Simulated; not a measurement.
Values are calculated unless marked as measured or tabulated.
Q: Species: Rn9+. Configuration: [Xe] 4f14 5d9 (the NIST ground configuration). Level of theory: Dirac Kohn-Sham, exchange-only PBE, spin-unpolarised, spherical densities, finite nucleus; open shells fill j = l - 1/2 first; Fermi nuclear charge, rms radius 5.6915 fm (a radial shooting solver on a logarithmic mesh with Libxc functionals). Some entries of the table are withheld. Estimate them.

orbital  occ.  eigenvalue (hartree)  <1/r> (bohr^-1)  <r^2> (bohr^2)
1s1/2       2             -3619.294            109.2       0.0003154
2s1/2       2             -662.3220            27.24        0.004698
2p1/2       2             -637.7864            27.21        0.003277
2p3/2       4             -536.6992            21.08        0.004452
3s1/2       2             -165.9199            9.968         0.03039
3p1/2       2                   (1)            9.883         0.02747
3p3/2       4                   (2)            8.274         0.03371
3d3/2       4             -113.5035            8.176         0.02553
3d5/2       6             -108.7150            7.830         0.02721
4s1/2       2             -43.06417            4.254          0.1436
4p1/2       2             -38.10533            4.147          0.1445
4p3/2       4             -32.35277            3.592          0.1740
4d3/2       4             -24.29448            3.403          0.1774
4d5/2       6             -23.22173            3.282          0.1872
4f5/2       6             -12.70070            2.980             (3)
4f7/2       8             -12.44084            2.934             (4)
5s1/2       2             -11.90814            1.835          0.6530
5p1/2       2             -10.09228            1.724          0.7234
5p3/2       4              -8.85464            1.527          0.8699
5d3/2       4                   (5)            1.307           1.147
5d5/2       5                   (6)            1.267           1.208

A: 
(1) 3p1/2 eigenvalue (hartree): -154.7056
(2) 3p3/2 eigenvalue (hartree): -131.8409
(3) 4f5/2 <r^2> (bohr^2): 0.1926
(4) 4f7/2 <r^2> (bohr^2): 0.1980
(5) 5d3/2 eigenvalue (hartree): -6.18940
(6) 5d5/2 eigenvalue (hartree): -6.00832

The run behind this took 0.13 s of wall time on one thread (processor not recorded).
